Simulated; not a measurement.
Reactions of CH4F2O2Si (`OC(F)[SiH](O)F`).

Isolated molecules relaxed with PBE0-D4/def2-TZVP; ΔE leaves out vibrations. CCSD(T)/CBS adds triple-zeta CCSD(T) − MP2 to the extrapolated MP2 energy (def2 sets, frozen cores). This one scheme is used for every species, atoms too. No spin–orbit coupling; open shells (•) take unrestricted orbitals. Spin–orbit coupling would lower the free atoms: a little for C, F, O, Si. For Ge outer-core shells are correlated without core-valence functions, so the limit isn't a true one: a few kJ/mol of doubt a bond, and 10 to 20 or more in all where bonds break to atoms. Scalar relativity is left out up to krypton. One conformer a species, not always the lowest.

(1) Order these by ΔE at CCSD(T)/CBS, lowest first. (Estimate.)
A. `O[C@@H](F)[Si@H](O)F` + `[NH2][GeH3]` → `O[SiH](F)[NH][GeH3]` + `OCF`
B. `O[C@@H](F)[Si@H](O)F` + NH₃ → `N[C@@H](F)[Si@@H](O)F` + H₂O
C. `O[C@@H](F)[Si@H](O)F` → `CO[Si](O)(F)F`
D. `O[C@@H](F)[Si@H](O)F` + `[SH][GeH3]` → `O[SiH](F)[S][GeH3]` + `OCF`
E. `O[C@@H](F)[Si@H](O)F` → C• + 2 F• + 4 H• + 2 O• + Si•
F. `O[C@@H](F)[Si@H](O)F` + `BO` → `BO[SiH](O)F` + `OCF`
G. `O[C@@H](F)[Si@H](O)F` → `OC(F)F` + `O[SiH]`
H. `O[C@@H](F)[Si@H](O)F` + H–F → `OC(F)[SiH](F)F` + H₂O

Largest T1 diagnostic: 0.016, for `O[SiH]`.

Answers

(1) C (-347.5 kJ/mol), F (-135.5 kJ/mol), A (-114.3 kJ/mol), D (-100.3 kJ/mol), H (-36.0 kJ/mol), B (-23.5 kJ/mol), G (+336.9 kJ/mol), E (+3929.7 kJ/mol).

Wall times of runs on species here: PBE0-D4/def2-TZVP vibrational analysis (14 runs), 0.8 s to 2.3 min each. They ran on 2 to 4 threads of various AMD EPYC, Arm Neoverse and Intel Xeon processors (where recorded), plus one NVIDIA H100 GPU for one of the runs. Some shared hosts and GPUs; development build.
